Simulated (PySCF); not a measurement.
Al(F)2(Cl)(SH2) (AlClF2H2S), SMILES S.[F][Al]([F])[Cl] (of its parts, which are bonded in the computed structure), neutral, multiplicity 1. Atoms are numbered in the order given.

```xyz
7

Al     0.5902     0.0813     0.1375
F      1.7601    -0.6747    -0.7654
F      0.6810    -0.0747     1.7946
Cl    -0.2664     1.8477    -0.6157
S     -1.3422    -1.4736    -0.1088
H     -1.3861    -1.6739     1.2293
H     -2.2511    -0.4720    -0.0721
```

The structure is a stationary point at PBE0-D3(BJ)/def2-SVP. The structure was generated by enumeration; whether it is a known compound was not checked.

Two levels are set side by side: PBE/pcSseg-1 (PySCF) and KT2/pcSseg-1 (PySCF). GIAO shifts against CFCl3 (¹⁹F), H2S (³³S), HCl (³⁵Cl), TMS (¹H) at the same level; non-relativistic, no solvent, atoms listed together averaged. Without spin–orbit terms, shifts of atoms bonded to Cl or Br come out too high at both levels. Differences are taken from unrounded values.

```
quantity               KT2
--------------------  ----
δ(³⁵Cl) of Cl4 (ppm)  -3.4
δ(³³S) of S5 (ppm)    66.4
```

Q: What does PBE give, and how far is it from KT2? (Estimate from the structure and the level; the computed values follow.)

A: 
| quantity | PBE | PBE minus KT2 |
|---|---|---|
| δ(³⁵Cl) of Cl4 (ppm) | -8.4 | -5.0 |
| δ(³³S) of S5 (ppm) | 69.4 | 2.9 |

Rough cost on one machine, each run with all the roots and properties that it gave: KT2 against PBE within a factor of 2.
